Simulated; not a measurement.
`C=CC[SiH2]F` + `[SiH3]S` → `F[SiH2]S[SiH3]` + `C=CC`  (ligand exchange at the Si–C bond)

Computed with an electronic-structure code on PBE0-D4/def2-TZVP structures; ΔE is electronic, products minus reactants. CCSD(T)/CBS is the MP2 limit (def2-TZVPP, def2-QZVPP) plus CCSD(T) − MP2 in def2-TZVPP, frozen cores. This one scheme is used for every species. Functionals use def2-TZVPP. Each species was taken in one conformer, which may not be the lowest.

(1) Is it downhill or uphill in electronic energy at CCSD(T)/CBS, and by how much? (Estimate.)

(2) What do these levels give: PBE-D4, CAM-B3LYP-D4, ωB97M-V, BLYP, PBE0, r2SCANh, r2SCAN0, LC-ωPBE, HF/def2-SVP, CCSD/def2-SVP, SCS-MP2/def2-TZVPP, HF/CBS(def2)? (Best estimate.)

Largest T1 diagnostic among the species: 0.012.

## Answers

(1) Computed: Downhill: ΔE = -16.4 kcal/mol.

(2) The calculation gave: PBE-D4 -16.7, CAM-B3LYP-D4 -15.8, ωB97M-V -16.1, BLYP -15.8, PBE0 -16.6, r2SCANh -16.9, r2SCAN0 -16.9, LC-ωPBE -16.1, HF/def2-SVP -15.8, CCSD/def2-SVP -15.0, SCS-MP2/def2-TZVPP -16.1, HF/CBS(def2) -16.4 kcal/mol.

At CCSD(T), def2-SVP lies +1.4 kcal/mol from the extrapolated value and def2-TZVPP +0.8 kcal/mol. Leaving LDA and LC-ωPBE aside and taking each functional with its dispersion term where it has one, the values, not all of them listed here, spread over 1.2 kcal/mol, from B97M-V to CAM-B3LYP-D4. LDA lies +0.8 kcal/mol from PBE without D4.

Wall-clock times of runs on species here (6 to 12 atoms): PBE-D4/def2-TZVPP single point (4 runs), 1.1 to 4.9 s each on 2 threads; PBE0-D4/def2-TZVP vibrational analysis (4 runs), 28 s to 8.5 min each on 2 threads, plus one NVIDIA H100 GPU for one of the runs. The processor was AMD EPYC 7R13 (where recorded). Some hosts and some GPUs were shared with other jobs. The program was a development build.
